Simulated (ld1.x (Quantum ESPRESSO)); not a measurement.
Building the ultrasoft potential for Fe (PBE, scalar-relativistic).

```json
{
  "Element": "iron (Fe)",
  "Generator": "ld1.x (Quantum ESPRESSO) 7.5",
  "Type": "ultrasoft",
  "Functional": "PBE",
  "Relativity": "scalar-relativistic",
  "Frozen core": "[Ar]",
  "Valence charge": "8",
  "Reference configuration": "3d6 4s2 4p0",
  "Partial waves": "4s (bound): rcut 2.05, rcutus 2.40 bohr; 4s channel at 1.25 Ry: rcut 2.05, rcutus 2.40 bohr; 4p (bound, empty): rcut 2.55, rcutus 3.35 bohr; 4p channel at 0.25 Ry: rcut 2.55, rcutus 3.35 bohr; 3d (bound): rcut 0.85, rcutus 1.10 bohr; 3d channel at 0.15 Ry: rcut 0.85, rcutus 1.10 bohr",
  "Local potential": "all-electron potential smoothed inside 2.95 bohr (lloc = -1)",
  "Core correction": "Bessel-smoothed model core, default radius (core density twice the valence density)",
  "Augmentation charge": "built from norm-conserving waves at rcut, not smoothed further"
}
```

**Question.** Estimate the cutoffs (Ry, on a coarse ladder) from which the occupation-weighted sum of valence levels, in a spherical-Bessel basis at the reference potential, stays within 10 and 1 mRy of its value at 400 Ry.

**Answer.** 90 Ry and 160 Ry.

**Question.** What does a ghost test show?

**Answer.** No extra level below or beside the all-electron valence levels (s, p, d, f tested).

**Question.** Is the overlap operator S = 1 + Σ q|β⟩⟨β| positive definite (Bessel basis up to 400 Ry)?

**Answer.** Yes: its lowest eigenvalue is 0.35 (s channel).

**Question.** Which valence shell sets the plane-wave cutoff?

**Answer.** 3d: its level needs 120 Ry to come within 1 mRy, against 6 Ry for 4s.

**Question.** Tests: 3d6 4s1 4p0; 3d6 4s0 4p0; 3d5 4s0 4p0; 3d6 4s0 4p1; 3d6 4s1 4p1; 3d7 4s0 4p0; 3d5 4s2 4p0. Which has the largest error in its energy relative to the reference configuration, and how large is it?

**Answer.** 3d7 4s0 4p0, with -259 meV (all-electron minus pseudo) on +6.64 eV.

Cost: the calculation behind this took 2.4 s of wall time on one thread (processor not recorded).
